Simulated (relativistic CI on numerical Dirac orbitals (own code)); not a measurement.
## Energy levels of Lv109+

Calculated at this level of theory: Dirac-Coulomb-Breit CI, separate exchange-only KLI orbitals for each configuration, model QED, unscaled Slater integrals (own radial code, finite nucleus).

Configuration list (outside the closed core 1s2): 2s2 2p3, 2s 2p4, 2p5, 2s2 2p2 3s, 2s2 2p2 3p, 2s2 2p2 3d, 2p4 3s, 2s 2p3 3s, 2p4 3p, 2s2 2p2 4s, 2p4 3d, 2s2 2p2 4p, 2s2 2p 3s2, 2s 2p3 3p, 2s2 2p2 4d, 2s2 2p2 4f, 2s2 2p 3s 3p, 2s 2p3 3d, 2s2 2p 3s 3d, 2s2 2p2 5s, 2s2 2p2 5p, 2s2 2p 3p2, 2s2 2p2 5d, 2s2 2p2 5f, 2s2 2p2 5g, 2s2 2p 3p 3d, 2s2 2p 3d2, 2s 2p2 3s2, 2s 2p3 4s, 2s 2p2 3s 3p, 2s 2p3 4p, 2s 2p3 4d, 2s 2p3 4f, 2s 2p2 3s 3d, 2s 2p2 3p2, 2s 2p2 3p 3d. Levels of other configurations are missing.

| No. | Configuration | Term | J | E (10³ cm⁻¹) | % | Lifetime (s) | jj configuration (%) |
| --- | --- | --- | --- | --- | --- | --- | --- |
| 41 | 2s 2p3 3p | 2D | 3/2 | 279102 | 37 | 2.06e-16 | 2s 2p3/2 3p1/2 (100) |
| 42 | 2s2 2p2 5s | 4P | 1/2 | 290193 | 45 | 9.60e-16 | 2p1/2^2 5s (100) |
| 43 | 2s2 2p2 5p | 2P° | 1/2 | 290468 | 48 | 1.21e-15 | 2p1/2^2 5p1/2 (100) |
| 44 | 2s2 2p2 5p | 2P° | 3/2 | 297097 | 37 | 4.89e-15 | 2p1/2^2 5p3/2 (100) |
| 45 | 2s2 2p2 5d | 2D | 3/2 | 297309 | 44 | 1.25e-15 | 2p1/2^2 5d3/2 (100) |
| 46 | 2s2 2p2 5d | 2D | 5/2 | 298667 | 38 | 4.64e-16 | 2p1/2^2 5d5/2 (100) |
| 47 | 2s2 2p2 5f | 2F° | 5/2 | 298748 | 43 | 8.61e-16 | 2p1/2^2 5f5/2 (100) |
| 48 | 2s2 2p2 5f | 2F° | 7/2 | 299358 | 39 | 8.96e-16 | 2p1/2^2 5f7/2 (100) |
| 49 | 2s2 2p2 5g | 2G | 7/2 | 299367 | 42 | 1.50e-15 | 2p1/2^2 5g7/2 (100) |
| 50 | 2s2 2p2 5g | 2G | 9/2 | 299721 | 39 | 1.56e-15 | 2p1/2^2 5g9/2 (100) |
| 51 | 2s2 2p2 3p | 4D° | 5/2 | 305802 | 49 | 3.63e-15 | 2p1/2 2p3/2 3p3/2 (100) |
| 52 | 2s2 2p2 3p | 2F° | 7/2 | 305815 | 66 | 3.66e-15 | 2p1/2 2p3/2 3p3/2 (100) |
| 53 | 2s2 2p2 3p | 2P° | 1/2 | 305831 | 38 | 3.63e-15 | 2p1/2 2p3/2 3p3/2 (100) |
| 54 | 2s2 2p2 3p | 2D° | 3/2 | 305835 | 51 | 3.63e-15 | 2p1/2 2p3/2 3p3/2 (100) |
| 55 | 2s2 2p2 3p | 4S° | 3/2 | 306293 | 37 | 3.64e-15 | 2p1/2 2p3/2 3p3/2 (100) |
| 56 | 2s2 2p2 3p | 2D° | 5/2 | 306300 | 68 | 3.62e-15 | 2p1/2 2p3/2 3p3/2 (100) |
| 57 | 2s2 2p2 3p | 2P° | 1/2 | 306745 | 87 | 3.14e-15 | 2p1/2 2p3/2 3p3/2 (100) |
| 58 | 2s2 2p2 3d | 2F | 5/2 | 307171 | 45 | 7.80e-16 | 2p1/2 2p3/2 3d3/2 (100) |
| 59 | 2s2 2p2 3d | 4F | 3/2 | 307227 | 43 | 2.01e-16 | 2p1/2 2p3/2 3d3/2 (100) |
| 60 | 2s2 2p2 3d | 2G | 7/2 | 307258 | 59 | 1.46e-15 | 2p1/2 2p3/2 3d3/2 (100) |
| 61 | 2s2 2p2 3d | 4D | 1/2 | 307379 | 70 | 2.43e-16 | 2p1/2 2p3/2 3d3/2 (100) |
| 62 | 2s2 2p2 3d | 2D | 5/2 | 307422 | 39 | 6.51e-17 | 2p1/2 2p3/2 3d3/2 (100) |
| 63 | 2s2 2p2 3d | 2D | 3/2 | 307465 | 49 | 7.21e-17 | 2p1/2 2p3/2 3d3/2 (100) |
| 64 | 2s2 2p2 3d | 2P | 1/2 | 307648 | 39 | 7.36e-17 | 2p1/2 2p3/2 3d3/2 (100) |
| 65 | 2s 2p3 3p | 4D | 7/2 | 309963 | 52 | 3.92e-15 | 2s 2p3/2 3p3/2 (100) |
| 66 | 2s 2p3 3p | 2P | 3/2 | 310181 | 33 | 9.82e-16 | 2s 2p3/2 3p3/2 (100) |
| 67 | 2s 2p3 3p | 4P | 5/2 | 310451 | 39 | 1.11e-15 | 2s 2p3/2 3p3/2 (100) |
| 68 | 2s 2p3 3p | 2P | 1/2 | 310574 | 42 | 5.99e-16 | 2s 2p3/2 3p3/2 (100) |
| 69 | 2s 2p3 3d | 4D° | 5/2 | 311360 | 29 | 7.08e-16 | 2s 2p3/2 3d3/2 (100) |
| 70 | 2s 2p3 3d | 2F° | 7/2 | 311420 | 30 | 1.15e-15 | 2s 2p3/2 3d3/2 (100) |
| 71 | 2s 2p3 3d | 4D° | 3/2 | 311483 | 30 | 3.99e-16 | 2s 2p3/2 3d3/2 (100) |
| 72 | 2s 2p3 3p | 2D | 5/2 | 311565 | 35 | 3.47e-16 | 2s 2p3/2 3p3/2 (100) |
| 73 | 2s 2p3 3d | 4P° | 1/2 | 311629 | 46 | 7.62e-16 | 2s 2p3/2 3d3/2 (100) |
| 74 | 2s 2p3 3p | 2P | 3/2 | 311858 | 40 | 3.64e-16 | 2s 2p3/2 3p3/2 (100) |
| 75 | 2s 2p3 3p | 4P | 1/2 | 311920 | 36 | 4.77e-16 | 2s 2p3/2 3p3/2 (100) |
| 76 | 2s 2p3 3d | 2D° | 3/2 | 312841 | 41 | 2.57e-16 | 2s 2p3/2 3d3/2 (100) |
| 77 | 2s 2p3 3d | 2F° | 5/2 | 312873 | 38 | 3.43e-16 | 2s 2p3/2 3d3/2 (100) |
| 78 | 2s 2p3 3d | 2P° | 1/2 | 313038 | 44 | 2.51e-16 | 2s 2p3/2 3d3/2 (100) |
| 79 | 2s2 2p2 3d | 4D | 7/2 | 313215 | 49 | 1.93e-14 | 2p1/2 2p3/2 3d5/2 (100) |
| 80 | 2s2 2p2 3d | 2G | 9/2 | 313257 | 66 | 1.55e-13 | 2p1/2 2p3/2 3d5/2 (100) |
| 81 | 2s2 2p2 3d | 2P | 3/2 | 313417 | 49 | 1.46e-16 | 2p1/2 2p3/2 3d5/2 (100) |
| 82 | 2s2 2p2 3d | 2F | 5/2 | 313418 | 40 | 1.42e-16 | 2p1/2 2p3/2 3d5/2 (100) |
| 83 | 2s2 2p2 3d | 4P | 5/2 | 313587 | 45 | 6.54e-17 | 2p1/2 2p3/2 3d5/2 (100) |
| 84 | 2s2 2p2 3d | 2F | 7/2 | 313607 | 72 | 6.51e-17 | 2p1/2 2p3/2 3d5/2 (100) |
| 85 | 2s2 2p2 3d | 2D | 3/2 | 313833 | 59 | 9.53e-17 | 2p1/2 2p3/2 3d5/2 (100) |
| 86 | 2s2 2p2 3d | 2P | 1/2 | 313862 | 54 | 9.48e-17 | 2p1/2 2p3/2 3d5/2 (100) |
| 87 | 2s 2p3 3d | 4F° | 9/2 | 317283 | 53 | 1.69e-13 | 2s 2p3/2 3d5/2 (100) |
| 88 | 2s 2p3 3d | 2D° | 5/2 | 317628 | 29 | 1.13e-16 | 2s 2p3/2 3d5/2 (100) |
| 89 | 2s 2p3 3d | 4D° | 7/2 | 317659 | 41 | 7.76e-17 | 2s 2p3/2 3d5/2 (100) |
| 90 | 2s 2p3 3d | 2D° | 3/2 | 317809 | 31 | 1.18e-16 | 2s 2p3/2 3d5/2 (100) |
| 91 | 2s 2p3 3d | 2P° | 1/2 | 318080 | 51 | 9.31e-17 | 2s 2p3/2 3d5/2 (100) |
| 92 | 2s 2p3 3d | 2F° | 7/2 | 318910 | 37 | 2.04e-16 | 2s 2p3/2 3d5/2 (100) |
| 93 | 2s 2p3 3d | 2D° | 5/2 | 319113 | 42 | 6.45e-17 | 2s 2p3/2 3d5/2 (100) |
| 94 | 2s 2p3 3d | 2P° | 3/2 | 319189 | 34 | 8.87e-17 | 2s 2p3/2 3d5/2 (100) |
| 95 | 2s 2p4 | 4P | 1/2 | 339414 | 44 | 3.29e-16 | 2s 2p3/2^4 (100) |
| 96 | 2p5 | 2P° | 1/2 | 344361 | 100 | 1.67e-16 | 2p1/2 2p3/2^4 (100) |
| 97 | 2s2 2p2 4s | 4P | 3/2 | 361959 | 87 |  | 2p1/2 2p3/2 4s (100) |
| 98 | 2s2 2p2 4s | 2D | 5/2 | 362003 | 66 |  | 2p1/2 2p3/2 4s (100) |
| 99 | 2s2 2p2 4s | 2P | 1/2 | 362004 | 67 |  | 2p1/2 2p3/2 4s (100) |
| 100 | 2s2 2p2 4s | 2D | 3/2 | 362055 | 66 |  | 2p1/2 2p3/2 4s (100) |
| 101 | 2s2 2p2 4p | 4P° | 1/2 | 362479 | 50 |  | 2p1/2 2p3/2 4p1/2 (100) |
| 102 | 2s2 2p2 4p | 4D° | 3/2 | 362490 | 53 |  | 2p1/2 2p3/2 4p1/2 (100) |
| 103 | 2s2 2p2 4p | 2F° | 5/2 | 362514 | 52 |  | 2p1/2 2p3/2 4p1/2 (100) |
| 104 | 2s2 2p2 4p | 2P° | 3/2 | 362909 | 44 |  | 2p1/2 2p3/2 4p1/2 (100) |
| 105 | 2s 2p3 4s | 4P° | 5/2 | 366082 | 50 |  | 2s 2p3/2 4s (100) |
| 106 | 2s 2p3 4s | 2P° | 3/2 | 366288 | 40 |  | 2s 2p3/2 4s (100) |
| 107 | 2s 2p3 4p | 2D | 5/2 | 366669 | 28 |  | 2s 2p3/2 4p1/2 (100) |
| 108 | 2s 2p3 4p | 4P | 3/2 | 366707 | 30 |  | 2s 2p3/2 4p1/2 (100) |
| 109 | 2s 2p3 4s | 2P° | 1/2 | 367582 | 44 |  | 2s 2p3/2 4s (100) |
| 110 | 2s 2p3 4s | 2P° | 3/2 | 367646 | 38 |  | 2s 2p3/2 4s (100) |

Energies count from the lowest computed level; ° marks odd parity; lifetimes are radiative, by E1, M1, E2, M2 decay to levels of this space only; some are left blank where a channel outside the calculation adds to the decay or the decay crosses a small, uncertain gap. Filled j subshells are mostly left out of the jj labels.

The mean weight of the leading LS term, summed over parents, in these 70 levels is 47 %, and that of the leading jj configuration (from the same eigenvectors) 100 %, so jj coupling describes them better and the LS labels are nominal.

At this charge energies of transitions that change n are usually good to better than 1 %, and those within a shell (Δn = 0) to a few per cent.

LS names give the leading component of a level, which can be under half, so a name can repeat, a term be missing and a line seem to break the LS rules.

The calculation behind this took 5.5 s of wall time on one thread (processor not recorded).
